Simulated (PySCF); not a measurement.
# A ladder of Hamiltonians for Bh⁹⁵⁺ (bohrium, charge +95)

Occupied: 1s1/2, 2s1/2, 2p1/2, 2p3/2, 3s1/2. Hartree-Fock calculated with PySCF 2.14 in an uncontracted even-tempered set (15 s from 20 bohr⁻², ratio 2.7; 14 p from 25 bohr⁻², ratio 2.7), Gaussian nucleus throughout. NR is non-relativistic, sf-X2C the spin-free one-electron X2C Hamiltonian, X2C adds the bare one-electron spin-orbit term, X2C-SNSO screens it by Boettger's factors, DC is four-component Dirac-Coulomb, and the Gaunt and Breit terms are added at first order (total energies over the DC spinors, levels after relaxing the spinors in that mean field). QED terms are absent. Levels marked empty are virtual spinors of this ion; the basis has s and p functions only, so 3d, which can lie below the n = 4 levels, is absent.

```csv
Hamiltonian,E (hartree)
NR,-23056.1965
sf-X2C,-27299.6720
X2C,-27505.7122
X2C-SNSO,-27496.3088
DC,-27524.7043
DC+Gaunt,-27471.5373
DC+Breit,-27475.8473
```

| level (eV) | NR | sf-X2C | X2C | X2C-SNSO | DC | DC+Gaunt | DC+Breit |
| --- | --- | --- | --- | --- | --- | --- | --- |
| 1s1/2 | -148325.1 | -180834.1 | -180662.6 | -180670.5 | -181040.7 | -180182.2 | -180234.5 |
| 2s1/2 | -34419.1 | -44215.6 | -44171.5 | -44173.5 | -44244.2 | -44132.9 | -44143.1 |
| 2p1/2 | -33833.5 | -36679.6 | -43451.0 | -43258.7 | -43341.6 | -43154.0 | -43167.9 |
| 2p3/2 | -33833.5 | -36679.6 | -34656.1 | -34690.0 | -34726.2 | -34625.9 | -34640.9 |
| 3s1/2 | -14665.8 | -17775.6 | -17767.4 | -17767.8 | -17785.1 | -17754.6 | -17758.5 |
| 3p1/2 (empty) | -14318.2 | -15489.5 | -17331.2 | -17280.7 | -17302.9 | -17255.1 | -17260.3 |
| 3p3/2 (empty) | -14318.2 | -15489.5 | -14914.8 | -14924.5 | -14932.8 | -14906.4 | -14911.8 |
| 4s1/2 (empty) | -8003.0 | -9252.5 | -9249.3 | -9249.5 | -9255.9 | -9244.6 | -9246.3 |

How large are the two-electron picture-change error of X2C and the Breit correction in the total energy?

X2C-1e lies 18.9921 hartree above Dirac-Coulomb; Gaunt adds 53.1670 and the full Breit term 48.8570 hartree.

```tsv
interval (eV)	X2C	X2C-SNSO	DC	DC+Gaunt	DC+Breit
2p3/2 − 2p1/2	8795	8569	8615	8528	8527
3p3/2 − 3p1/2	2416	2356	2370	2349	2348
```

Weight of the small component: 1s1/2 0.183, 2s1/2 0.0456, 2p1/2 0.0457, 2p3/2 0.0362, 3s1/2 0.0179, 3p1/2 0.0178, 3p3/2 0.0151, 4s1/2 0.00890.

Koopmans' value for the highest occupied level at DC+Breit: 17758.5 eV, against an ionisation energy of 17700 ± 400 eV (theoretical estimate listed by NIST; NIST Atomic Spectra Database, ionization energies); the former lacks relaxation, correlation, QED and recoil.

The whole ladder took 78 s of wall time on 1 thread of AMD EPYC 9R45 96-Core Processor (shared host), launched as `OMP_NUM_THREADS=1 python relrun2.py TASK.json OUT` (a driver that calls PySCF for each Hamiltonian).

Dirac-Coulomb iterations, started from the X2C spinors:

```
with_ssss True, with_gaunt False, with_breit False
light speed = 137.03599967994
init E= -27094.759965447
cycle= 1 E= -27524.6871165024  delta_E= -430  |g|= 12.1  |ddm|= 0.408
cycle= 2 E= -27524.7042793365  delta_E= -0.0172  |g|= 0.153  |ddm|= 0.0199
cycle= 3 E= -27524.7042890054  delta_E= -9.67e-06  |g|= 0.00295  |ddm|= 0.00068
cycle= 4 E= -27524.7042890097  delta_E= -4.28e-09  |g|= 2.16e-05  |ddm|= 1.19e-05
```
